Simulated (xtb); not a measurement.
xtb input:

```bash
xtb mol.xyz --gfn 2 --ohess tight --chrg -1 --uhf 1
```
mol.xyz:
```
2

In    -0.52641964    -0.42180495    -0.74041445
F      0.53454653     0.41582895     0.69883617
```

Q: What final total energy does it print?

A: -6.12081 Eh (GFN2-xTB).
